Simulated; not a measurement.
Reactions of C2H5ClO (`CC(O)Cl`).

Isolated molecules relaxed with PBE0-D4/def2-TZVP; ΔE leaves out vibrations. CBS: MP2 limit from def2 TZ/QZ plus the TZ coupled-cluster correction, frozen cores. This one scheme is used for every species, atoms too. DFT in def2-TZVPP. B3LYP here is the variant with VWN-RPA as its local correlation; programs differ in this. No spin–orbit coupling; open shells (•) take unrestricted orbitals. Spin–orbit coupling would lower the free atoms: a little for C, Cl, O. Elements past krypton have def2 core potentials. Bonds to I, Se are less sure, by a few kJ/mol each and by 10 to 20 or more in all where they break to atoms, as the def2 sets lack core-valence functions. Scalar relativity is left out up to krypton. One conformer a species, not always the lowest.

```
                               reaction  B3LYP-D4 (kcal/mol)  PBE0-D4 (kcal/mol)  ωB97X-V (kcal/mol)  B2PLYP (kcal/mol)
      `CC(O)Cl` + H–F → `CC(F)Cl` + H₂O                  0.7                 1.4                 0.3                0.7
       `CC(O)Cl` + H₂O → `CC(O)O` + HCl                 -0.1                 0.0                -1.4               -0.6
     `CC(O)Cl` + HCl → `OC(Cl)Cl` + CH₄                  5.6                 6.2                 6.7                6.2
  `CC(O)Cl` + H₂Se → `CC(O)[SeH]` + HCl                  3.3                 3.2                 3.3                3.2
`CC(O)Cl` + SiH₄ → `OC([SiH3])Cl` + CH₄                 -2.8                -2.0                -1.5               -2.0
     `CC(O)Cl` → 2 C• + Cl• + 5 H• + O•                792.5               798.6               795.6              785.5
       `CC(O)Cl` + HI → `CC(Cl)I` + H₂O                 -0.8                -0.7                 0.6               -0.9
```

Task: Give the CCSD(T)/CBS values in the same order. (An estimate is asked.)

Result: The calculation gave: 1.6, 0.4, 7.4, 1.7, -2.2, 795.7, -4.5 kcal/mol.

Largest T1 diagnostic: 0.011, for `OC([SiH3])Cl`.

Wall-clock times of runs on species here (2 to 10 atoms): PBE0-D4/def2-TZVPP single point (14 runs), 0.15 to 5.5 s each; B3LYP-D4/def2-TZVPP single point (14 runs), 0.25 to 8 s each; wB97X-V/def2-TZVPP single point (14 runs), 0.4 to 15 s each; PBE0-D4/def2-TZVP vibrational analysis (13 runs), 0.8 s to 3.3 min each; PBE0-D4/def2-TZVP relaxation (14 runs), 0.65 to 38 s each; CCSD(T)/def2-TZVPP single point (14 runs), 0.25 s to 2.5 min each. They ran on 2 to 4 threads of various AMD EPYC and Arm Neoverse processors (where recorded). Some hosts were shared with other jobs. The program was a development build.
